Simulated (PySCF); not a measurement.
Computed magnetic data of one metal complex (SC-NEVPT2 in the d shell, PySCF, with spin-orbit coupling):

```json
{"T / K": "2", "χT / cm³ K mol⁻¹": "0.360", "μeff / μB": "1.70"}
{"T / K": "5", "χT / cm³ K mol⁻¹": "0.360", "μeff / μB": "1.70"}
{"T / K": "10", "χT / cm³ K mol⁻¹": "0.361", "μeff / μB": "1.70"}
{"T / K": "20", "χT / cm³ K mol⁻¹": "0.361", "μeff / μB": "1.70"}
{"T / K": "30", "χT / cm³ K mol⁻¹": "0.361", "μeff / μB": "1.70"}
{"T / K": "50", "χT / cm³ K mol⁻¹": "0.362", "μeff / μB": "1.70"}
{"T / K": "75", "χT / cm³ K mol⁻¹": "0.363", "μeff / μB": "1.70"}
{"T / K": "100", "χT / cm³ K mol⁻¹": "0.363", "μeff / μB": "1.71"}
{"T / K": "150", "χT / cm³ K mol⁻¹": "0.365", "μeff / μB": "1.71"}
{"T / K": "200", "χT / cm³ K mol⁻¹": "0.366", "μeff / μB": "1.71"}
{"T / K": "250", "χT / cm³ K mol⁻¹": "0.368", "μeff / μB": "1.72"}
{"T / K": "300", "χT / cm³ K mol⁻¹": "0.370", "μeff / μB": "1.72"}
```

Powder magnetisation at 2 K: 0.16 μB at 0.5 T, 0.31 μB at 1 T, 0.57 μB at 2 T, 0.74 μB at 3 T, 0.91 μB at 5 T, 0.96 μB at 7 T.

Problem. Which of these complexes, all computed at model or optimised geometries, gave the data?
A. [Ti(CN)5]2- (d1, square pyramidal)
B. [VBr6]2- (d1, octahedral)
C. [CrO4]3- (d1, tetrahedral)
D. [CuI5]3- (d9, square pyramidal)

Solution. C. [CrO4]3- (d1, tetrahedral) has NEVPT2: 2S+1 = 2, 1.72 μB at 300 K, 1.70 μB at 10 K, 0.96 μB at 7 T. The others: [Ti(CN)5]2- (d1, square pyramidal) has NEVPT2: 2S+1 = 2, 1.82 μB at 300 K, 1.62 μB at 10 K, 0.91 μB at 7 T; [CuI5]3- (d9, square pyramidal) has NEVPT2: 2S+1 = 2, 2.11 μB at 300 K, 2.04 μB at 10 K, 1.16 μB at 7 T; [VBr6]2- (d1, octahedral) has NEVPT2: 2S+1 = 2, 1.65 μB at 300 K, 0.33 μB at 10 K, 0.02 μB at 7 T.

The d shell alone is too small an active space for [CrO4]3- (an active orbital has only 0.65 squared overlap with the free ion's shell): its levels, fitted parameters, g values and moments show what this model gives and aren't sound predictions.

The d shell alone is too small an active space for [Ti(CN)5]2- (an active orbital has only 0.65 squared overlap with the free ion's shell): its levels, fitted parameters, g values and moments show what this model gives and aren't sound predictions.

The d shell alone is too small an active space for [CuI5]3- (Cu(II) with such soft donors has much ligand-hole, Cu(I)-like character): its levels, fitted parameters, g values and moments show what this model gives and aren't sound predictions.

The d shell alone is too small an active space for [VBr6]2- (an active orbital has only 0.66 squared overlap with the free ion's shell): its levels, fitted parameters, g values and moments show what this model gives and aren't sound predictions.

On [CrO4]3-: The ground state is orbitally degenerate in this regular structure, which would distort (Jahn–Teller), so its moment is that of the undistorted model.

Time and hardware: 4 timed runs behind this (inputs of 5 to 11 atoms) took 4.2 to 88 s of wall time each, on one thread of Arm Neoverse V1. The hosts were shared, so the times are rough.
